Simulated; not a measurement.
Consider the formal exchange of groups at a B–N bond: `NB(O)CF` + SiH₄ → `OB([SiH3])CF` + NH₃.

Computed with an electronic-structure code on PBE0-D4/def2-TZVP structures; ΔE is electronic, products minus reactants. CCSD(T)/CBS adds triple-zeta CCSD(T) − MP2 to the extrapolated MP2 energy (def2 sets, frozen cores). This one scheme is used for every species. DFT in def2-TZVPP. Each species was taken in one conformer, which may not be the lowest.

```csv
species,PBE-D4 energy (Eh)
`NB(O)CF`,-295.67896
SiH₄,-291.72329
`OB([SiH3])CF`,-530.84463
NH₃,-56.51101
```

(1) Work out ΔE.

Largest T1 diagnostic among the species: 0.013.

## Answers

(1) ΔE = (-530.84463) + (-56.51101) − (-295.67896) − (-291.72329) = 0.04661 Eh = +29.2 kcal/mol. CCSD(T)/CBS gives +31.8 kcal/mol.

In def2-TZVPP, CCSD(T) changes the Hartree–Fock value by −4.2 kcal/mol (the triples alone add −0.6 kcal/mol) and MP2 changes it by −2.9 kcal/mol. From PBE to PBE0 (25 % exact exchange), in def2-TZVPP and without D4, ΔE moves by +1.5 kcal/mol.

Wall times of runs on species here (4 to 11 atoms): PBE0-D4/def2-TZVPP single point (4 runs), 0.45 to 2.5 s each; CCSD(T)/def2-TZVPP single point (4 runs), 1 s to 2 min each. They ran on 2 to 4 threads of various AMD EPYC and Arm Neoverse processors (where recorded). Some hosts were shared, and the program was a development build.
